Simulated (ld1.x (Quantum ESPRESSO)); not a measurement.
**Building the TM potential for uranium (U) (PBE, scalar-relativistic).**

- Element: uranium (U)
- Generator: ld1.x (Quantum ESPRESSO) 7.5
- Type: norm-conserving Troullier–Martins (Kleinman–Bylander form)
- Functional: PBE
- Relativity: scalar-relativistic
- Frozen core: [Rn]
- Valence charge: 6
- Reference configuration: 5f3 6d2 7s1 7p0
- Partial waves: 7s (bound): rc 2.70 bohr; 7p (bound, empty): rc 4.10 bohr; 6d (bound): rc 3.15 bohr; 5f (bound): rc 1.65 bohr
- Local potential: the f channel
- Core correction: none

All-electron outer shells of the reference configuration (PBE, scalar-relativistic, ld1.x):

| shell | level (eV) | outermost node (bohr) | outermost maximum (bohr) |
| --- | --- | --- | --- |
| 6s | -47.00 | 0.78 | 1.35 |
| 6p | -22.46 | 0.89 | 1.61 |
| 7s | -3.91 | 1.75 | 3.50 |
| 5f | -2.55 | 0.44 | 1.05 |
| 6d | -1.87 | 1.07 | 2.44 |
| 7p | -1.03 | 2.23 | 5.16 |

What the tests gave:

| Property | Result |
| --- | --- |
| Cutoffs needed | 90 Ry and 110 Ry (the cutoffs (Ry, on a coarse ladder) from which the occupation-weighted sum of valence levels, in a spherical-Bessel basis at the reference potential, stays within 10 and 1 mRy of its value at 400 Ry) |
| Ghost test | ghost states, extra bound levels that the all-electron valence spectrum of the same l lacks: s at -244.1 eV, p at -223.4 eV, s at -63.8 eV, p at -17.0 eV, d at -12.3 eV; a true bound ghost makes a file unfit for plane-wave use (spherical-Bessel basis up to 400 Ry, 20 bohr box) |
| Configuration tests | 2 of 7 tests not solved or not reliable; not counted: 5f3 6d1 7s0 7p0 (solver errors, printed error -2.3 eV); 5f2 6d1 7s2 7p0 (solver errors, printed error -4.3 eV) |

Generation and tests took about 4.1 s on one core of a shared server CPU.
